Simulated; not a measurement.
Values are calculated unless marked as measured or tabulated.
Task: At2+, configuration [Xe] 4f14 5d10 6s1.5 6p3 5f0.5 (fractional occupations, a model configuration). Code: a radial shooting solver on a logarithmic mesh with Libxc functionals. Model: Dirac Kohn-Sham, PW91, spin-unpolarised, spherical densities, point nucleus; open shells fill j = l - 1/2 first. Some entries of the table are withheld. Estimate them.

orbital,occ.,eigenvalue (hartree),<r^2> (bohr^2)
1s1/2,2,-3520.096,0.0003248
2s1/2,2,-638.1635,0.004850
2p1/2,2,-613.6309,0.003394
2p3/2,4,-518.0303,0.004571
3s1/2,2,-156.2545,0.03139
3p1/2,2,-145.1672,0.02843
3p3/2,4,-123.6152,0.03470
3d3/2,4,-105.6117,(1)
3d5/2,6,-101.0815,(2)
4s1/2,2,-37.38154,0.1489
4p1/2,2,-32.52102,(3)
4p3/2,4,-27.13781,(4)
4d3/2,4,(5),(6)
4d5/2,6,(7),(8)
4f5/2,6,-8.02293,0.2044
4f7/2,8,-7.78418,0.2101
5s1/2,2,-7.59449,0.6967
5p1/2,2,-5.85856,0.7832
5p3/2,4,-4.75995,0.9519
5d3/2,4,-2.29300,1.378
5d5/2,6,-2.14779,1.470
6s1/2,1.5,-1.41348,3.938
6p1/2,2,-0.99372,(9)
6p3/2,1,-0.85056,(10)
5f5/2,0.5,-0.23460,20.02
5f7/2,0,-0.23276,20.65

Result: 
(1) 3d3/2 <r^2> (bohr^2): 0.02632
(2) 3d5/2 <r^2> (bohr^2): 0.02801
(3) 4p1/2 <r^2> (bohr^2): 0.1503
(4) 4p3/2 <r^2> (bohr^2): 0.1803
(5) 4d3/2 eigenvalue (hartree): -19.27387
(6) 4d3/2 <r^2> (bohr^2): 0.1847
(7) 4d5/2 eigenvalue (hartree): -18.27048
(8) 4d5/2 <r^2> (bohr^2): 0.1948
(9) 6p1/2 <r^2> (bohr^2): 5.247
(10) 6p3/2 <r^2> (bohr^2): 6.477

The calculation behind this took 0.22 s on one thread (processor not recorded).
